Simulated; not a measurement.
An input meant for SnH2⁻ (charge -1, doublet; scaled by 0.92).

```yaml
crystal:
  periodic: [false, false, false]
  atoms:
    - {symbol: Sn, position_ang: [1.450649, -0.016746, 0.441280]}
    - {symbol: H, position_ang: [1.150649, -0.016746, 0.391280]}
    - {symbol: H, position_ang: [-1.155296, 0.024570, 0.376911]}
basis:
  gaussian: {orbitals: def2-TZVP, nuclear_model: gaussian}
total_charge: -1
magnetization: {spin_polarized: true, initial_magnetization: 1}
hamiltonian: {xc: {name: CAM-B3LYP}}
scf: {lower_state_search: off}
output: {forces: true}
```

```sh
$ dft run in.yaml --threads 4 --pin off --events-out ev --progress --plain --max-ram 3916MiB
```

Shortened log:

```
Functional definition: CAM-B3LYP
520 factors; their error is unknown
124 factors; integrals over basis functions are off by at most 6.5e-5 eV
mean field evaluation 1: about -5427.2792 eV, gradient 1.8e1 eV
mean field evaluation 2: about -5427.3442 eV, gradient 1.3e1 eV
mean field evaluation 4: about -5428.7394 eV, gradient 4.5e-1 eV
mean field evaluation 8: about -5428.5373 eV, gradient 2.0e-1 eV
mean field evaluation 16: about -5428.7636 eV, gradient 1.7e-1 eV
a density is far from that of the atoms, so the factors are made again for it
591 factors; integrals over basis functions are off by at most 7.3e-4 eV
124 factors; integrals over basis functions are off by at most 6.5e-5 eV
mean field -5428.76437843 eV, -199.5034111586 hartree, gradient 2.9e-6 eV, S^2 1.494989; 0 other end points of the search recorded, 0 dependent functions left out
reference -5428.76446452 eV, -199.5034143225 hartree; 13, 12 occupied and 49, 50 virtual orbitals, 591 factors
Total energy: -5428.76446452 eV, -199.5034143225 hartree
Atom 0 at     1.450649    -0.016746     0.441280 Å, force  3061.182991     0.217576   512.145405 eV/Å
Atom 1 at     1.150649    -0.016746     0.391280 Å, force -3061.989303    -0.231436  -512.403892 eV/Å
Atom 2 at    -1.155296     0.024570     0.376911 Å, force     0.806312     0.013860     0.258488 eV/Å
Dipole moment:     0.521611    -0.023032    -0.119299 e Å
Checks for a lower state left out: stability, starts, cluster_reference, orbital_swaps, neighbouring_geometries, increment
```

In this input one atom was put on top of another. The run converged. The result belongs to that input, not to the species as meant.

In the def2 sets Sn takes a core potential; there is no spin–orbit coupling. The highest occupied level of an anion often lies above zero with these methods, and sets without diffuse functions describe the outer electron poorly. The charge -1 doublet is spin-contaminated (final ⟨S²⟩ up to 1.49, 0.75 for a pure state).

Time and hardware: the calculation behind this (3 atoms in its input) took 1.1 s on 4 threads of Arm Neoverse V1. The host was shared with other jobs. The program was a development build.
